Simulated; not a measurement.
Ds, 110 electrons, occupied as [Rn] 5f13 6d9 7s1 7p1 (a chosen configuration; the ground configuration is not known). Method: non-relativistic Kohn-Sham, PBE, spin-unpolarised, spherical densities, point nucleus; relativity is left out, which matters for an element this heavy; computed with a radial shooting solver on a logarithmic mesh with Libxc functionals.

Normalised radial functions P(r) = r R(r), r in bohr:

```
   r/bohr * 5f, o 6p, + 7p (the largest magnitude, 1.32, reaches the edge; | marks zero, & curves that meet)
   0.0024                             &
 0.002839                             &
 0.003359                             &
 0.003941                             &
 0.004662                             &o
 0.005515                             &o
 0.006524                             &o
 0.007656                             &o
 0.009057                             & o
  0.01071                             & o
  0.01267                             *+o
  0.01487                             *+ o
  0.01759                             *+  o
  0.02081                             *+  o
  0.02462                             *+  o
  0.02889                             *+  o
  0.03418                             |&  o
  0.04043                             |& o
  0.04744                             + &
  0.05612                            o+  *
  0.06639                          o +|   *
  0.07853                        o   +|     *
  0.09216                       o    +|       *
    0.109                        o   +|          *
    0.129                          o +|            *
   0.1526                             +o             *
    0.179                             |+   o          *
   0.2118                             | +     o     *
   0.2505                             | +     o*
    0.294                             |+*o
   0.3478                      *   o +|
   0.4114             *     o       + |
   0.4866      *          o        +  |
   0.5711  *                 o      + |
   0.6756  *                         o+
   0.7991      *                      | +      o
   0.9453           *                 |   +             o
    1.109                *            |   +                o
    1.312                     *       |  +                 o
    1.552                         *   +                o
    1.836                          +* |           o
    2.155                       +    *|      o
    2.549                     +       *   o
    3.016                   +         * o
    3.539                   +         *o
    4.186                   +         &
    4.952                    +        &
    5.858                      +      &
    6.874                       +     &
    8.132                         +   &
    9.619                           + &
    11.38                            +&
    13.35                            +&
     15.8                             &
```

5f: eigenvalue -85.848 eV, 1 radial node at r = 0.306 bohr, <r> = 0.709 bohr, 90 % of the charge inside 1.06 bohr. 6p: eigenvalue -50.583 eV, 4 radial nodes at r = 0.0540, 0.146, 0.320, 0.683 bohr, <r> = 1.31 bohr, 90 % of the charge inside 1.86 bohr. 7p: eigenvalue -2.072 eV, 5 radial nodes at r = 0.0539, 0.146, 0.319, 0.668, 1.58 bohr, <r> = 4.64 bohr, 90 % of the charge inside 7.13 bohr.

Time and hardware: the calculation behind this took 0.14 s (wall time) on one thread (processor not recorded).
